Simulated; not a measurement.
Molecular dynamics of ClF$_{2}$HSi

Input file:

```yaml
crystal:
  periodic: [false, false, false]
  atoms:
    - { symbol: Si, position_ang: [-0.013907, -0.024651, 0.029374] }
    - { symbol: Cl, position_ang: [0.01075, 0.018467, 2.070865] }
    - { symbol: F, position_ang: [1.519587, 0.009983, -0.509379] }
    - { symbol: F, position_ang: [-0.750558, 1.32067, -0.509618] }
    - { symbol: H, position_ang: [-0.703072, -1.218469, -0.496442] }
basis:
  gaussian: { orbitals: cc-pVDZ }
hamiltonian:
  xc: pbe0
  dispersion: d4
md:
  timestep: 0.25
  n_steps: 250
  ensemble: nvt_langevin
  temperature: 300.0
  initial_velocities: maxwell_boltzmann
  seed: 851888
  friction: 0.05
```

Command:

```bash
$ dft run input.yaml --threads 1 --pin off --max-ram 2048MiB --backend cpu --events-out ev --progress --plain --runs-dir out
```

It starts from a relaxed structure.

Output, in part (one step line in 5, the closing report, with atoms numbered from 0):

```
md step     0: t =     0.00 fs  T =   240.0 K  F+E_penalty+E_count = -25842.34828395 eV  E_kin = 0.155112 eV  (24 SCF iters)
md step     5: t =     1.25 fs  T =   205.3 K  F+E_penalty+E_count = -25842.34334561 eV  E_kin = 0.132670 eV  (21 SCF iters)
md step    10: t =     2.50 fs  T =   238.9 K  F+E_penalty+E_count = -25842.32261382 eV  E_kin = 0.154379 eV  (23 SCF iters)
md step    15: t =     3.75 fs  T =   128.5 K  F+E_penalty+E_count = -25842.29373497 eV  E_kin = 0.083042 eV  (23 SCF iters)
md step    20: t =     5.00 fs  T =   116.8 K  F+E_penalty+E_count = -25842.27162631 eV  E_kin = 0.075496 eV  (23 SCF iters)
md step    25: t =     6.25 fs  T =   177.3 K  F+E_penalty+E_count = -25842.26848014 eV  E_kin = 0.114587 eV  (23 SCF iters)
md step    30: t =     7.50 fs  T =   160.0 K  F+E_penalty+E_count = -25842.27292438 eV  E_kin = 0.103400 eV  (23 SCF iters)
md step    35: t =     8.75 fs  T =   137.3 K  F+E_penalty+E_count = -25842.26900838 eV  E_kin = 0.088740 eV  (22 SCF iters)
md step    40: t =    10.00 fs  T =   172.4 K  F+E_penalty+E_count = -25842.24555553 eV  E_kin = 0.111445 eV  (23 SCF iters)
md step    45: t =    11.25 fs  T =   157.0 K  F+E_penalty+E_count = -25842.21549621 eV  E_kin = 0.101490 eV  (23 SCF iters)
md step    50: t =    12.50 fs  T =   185.0 K  F+E_penalty+E_count = -25842.20856713 eV  E_kin = 0.119579 eV  (19 SCF iters)
md step    55: t =    13.75 fs  T =   224.3 K  F+E_penalty+E_count = -25842.23916051 eV  E_kin = 0.144977 eV  (23 SCF iters)
md step    60: t =    15.00 fs  T =   282.2 K  F+E_penalty+E_count = -25842.27441048 eV  E_kin = 0.182392 eV  (22 SCF iters)
md step    65: t =    16.25 fs  T =   371.6 K  F+E_penalty+E_count = -25842.28985056 eV  E_kin = 0.240186 eV  (21 SCF iters)
md step    70: t =    17.50 fs  T =   368.1 K  F+E_penalty+E_count = -25842.27387062 eV  E_kin = 0.237930 eV  (22 SCF iters)
md step    75: t =    18.75 fs  T =   361.3 K  F+E_penalty+E_count = -25842.25241924 eV  E_kin = 0.233509 eV  (22 SCF iters)
md step    80: t =    20.00 fs  T =   366.1 K  F+E_penalty+E_count = -25842.25749102 eV  E_kin = 0.236623 eV  (23 SCF iters)
md step    85: t =    21.25 fs  T =   354.9 K  F+E_penalty+E_count = -25842.27192464 eV  E_kin = 0.229392 eV  (23 SCF iters)
md step    90: t =    22.50 fs  T =   309.6 K  F+E_penalty+E_count = -25842.28445516 eV  E_kin = 0.200096 eV  (23 SCF iters)
md step    95: t =    23.75 fs  T =   284.6 K  F+E_penalty+E_count = -25842.29041063 eV  E_kin = 0.183942 eV  (22 SCF iters)
md step   100: t =    25.00 fs  T =   268.3 K  F+E_penalty+E_count = -25842.28224654 eV  E_kin = 0.173386 eV  (23 SCF iters)
md step   105: t =    26.25 fs  T =   212.3 K  F+E_penalty+E_count = -25842.27903857 eV  E_kin = 0.137241 eV  (22 SCF iters)
md step   110: t =    27.50 fs  T =   216.1 K  F+E_penalty+E_count = -25842.27736793 eV  E_kin = 0.139639 eV  (23 SCF iters)
md step   115: t =    28.75 fs  T =   173.8 K  F+E_penalty+E_count = -25842.27525761 eV  E_kin = 0.112327 eV  (22 SCF iters)
md step   120: t =    30.00 fs  T =   233.3 K  F+E_penalty+E_count = -25842.27627979 eV  E_kin = 0.150787 eV  (22 SCF iters)
md step   125: t =    31.25 fs  T =   234.3 K  F+E_penalty+E_count = -25842.28381588 eV  E_kin = 0.151397 eV  (22 SCF iters)
md step   130: t =    32.50 fs  T =   267.6 K  F+E_penalty+E_count = -25842.28822348 eV  E_kin = 0.172964 eV  (23 SCF iters)
md step   135: t =    33.75 fs  T =   193.1 K  F+E_penalty+E_count = -25842.29435680 eV  E_kin = 0.124775 eV  (23 SCF iters)
md step   140: t =    35.00 fs  T =   268.0 K  F+E_penalty+E_count = -25842.29502147 eV  E_kin = 0.173198 eV  (23 SCF iters)
md step   145: t =    36.25 fs  T =   248.1 K  F+E_penalty+E_count = -25842.29002184 eV  E_kin = 0.160372 eV  (23 SCF iters)
md step   150: t =    37.50 fs  T =   277.2 K  F+E_penalty+E_count = -25842.28401413 eV  E_kin = 0.179144 eV  (23 SCF iters)
md step   155: t =    38.75 fs  T =   316.7 K  F+E_penalty+E_count = -25842.28214530 eV  E_kin = 0.204659 eV  (23 SCF iters)
md step   160: t =    40.00 fs  T =   304.8 K  F+E_penalty+E_count = -25842.28035912 eV  E_kin = 0.196993 eV  (23 SCF iters)
md step   165: t =    41.25 fs  T =   325.5 K  F+E_penalty+E_count = -25842.27529941 eV  E_kin = 0.210344 eV  (23 SCF iters)
md step   170: t =    42.50 fs  T =   257.6 K  F+E_penalty+E_count = -25842.24152696 eV  E_kin = 0.166486 eV  (21 SCF iters)
md step   175: t =    43.75 fs  T =   241.0 K  F+E_penalty+E_count = -25842.21636183 eV  E_kin = 0.155788 eV  (23 SCF iters)
md step   180: t =    45.00 fs  T =   142.5 K  F+E_penalty+E_count = -25842.22516167 eV  E_kin = 0.092067 eV  (23 SCF iters)
md step   185: t =    46.25 fs  T =   117.5 K  F+E_penalty+E_count = -25842.23435088 eV  E_kin = 0.075915 eV  (23 SCF iters)
md step   190: t =    47.50 fs  T =   151.4 K  F+E_penalty+E_count = -25842.23368052 eV  E_kin = 0.097876 eV  (23 SCF iters)
md step   195: t =    48.75 fs  T =   233.7 K  F+E_penalty+E_count = -25842.22745068 eV  E_kin = 0.151050 eV  (23 SCF iters)
md step   200: t =    50.00 fs  T =   277.7 K  F+E_penalty+E_count = -25842.22525814 eV  E_kin = 0.179470 eV  (23 SCF iters)
md step   205: t =    51.25 fs  T =   371.4 K  F+E_penalty+E_count = -25842.23949547 eV  E_kin = 0.240054 eV  (23 SCF iters)
md step   210: t =    52.50 fs  T =   431.1 K  F+E_penalty+E_count = -25842.27411856 eV  E_kin = 0.278590 eV  (22 SCF iters)
md step   215: t =    53.75 fs  T =   452.5 K  F+E_penalty+E_count = -25842.30546854 eV  E_kin = 0.292424 eV  (22 SCF iters)
md step   220: t =    55.00 fs  T =   503.7 K  F+E_penalty+E_count = -25842.31235337 eV  E_kin = 0.325511 eV  (22 SCF iters)
md step   225: t =    56.25 fs  T =   505.4 K  F+E_penalty+E_count = -25842.29226056 eV  E_kin = 0.326643 eV  (22 SCF iters)
md step   230: t =    57.50 fs  T =   581.4 K  F+E_penalty+E_count = -25842.27838932 eV  E_kin = 0.375788 eV  (22 SCF iters)
md step   235: t =    58.75 fs  T =   595.3 K  F+E_penalty+E_count = -25842.28025604 eV  E_kin = 0.384759 eV  (23 SCF iters)
md step   240: t =    60.00 fs  T =   680.3 K  F+E_penalty+E_count = -25842.28749517 eV  E_kin = 0.439652 eV  (22 SCF iters)
md step   245: t =    61.25 fs  T =   615.8 K  F+E_penalty+E_count = -25842.27792294 eV  E_kin = 0.397987 eV  (23 SCF iters)
md step   250: t =    62.50 fs  T =   604.6 K  F+E_penalty+E_count = -25842.25719765 eV  E_kin = 0.390751 eV  (25 SCF iters)
Total energy: -25842.25721752 eV, -949.6854362328 hartree
Atom 0 at    -0.134435    -0.055416     0.084182 Å, force    -0.392706    -0.429127     0.016310 eV/Å
Atom 1 at    -0.226970    -0.100138     2.109998 Å, force    -0.044815    -0.209096     0.364084 eV/Å
Atom 2 at     1.427345     0.082401    -0.311147 Å, force     0.324320    -0.435177    -0.253747 eV/Å
Atom 3 at    -0.771031     1.336538    -0.388076 Å, force    -0.526822     0.875484    -0.356009 eV/Å
Atom 4 at    -0.953216    -1.138298    -0.573525 Å, force     0.640023     0.197915     0.229363 eV/Å
Dipole moment:    -0.154126    -0.324198    -0.070971 e Å
```

All steps were run. The mean temperature of the second half is 18 % above the set value. A run of 0.062 ps of so small a system gives no equilibrium averages.

The same pairs are bonded in the first frame and the last. Pairs count as bonded within 1.25 times the sum of covalent radii (0.12 Å more for H–H).

Last frame:

```xyz
5
Properties=species:S:1:pos:R:3
Si -0.134 -0.055 0.084
Cl -0.227 -0.100 2.110
F 1.427 0.082 -0.311
F -0.771 1.337 -0.388
H -0.953 -1.138 -0.574
```

The run took 9.5 min on 1 thread of Arm Neoverse V1, on a shared host, peak memory 0.13 GiB.
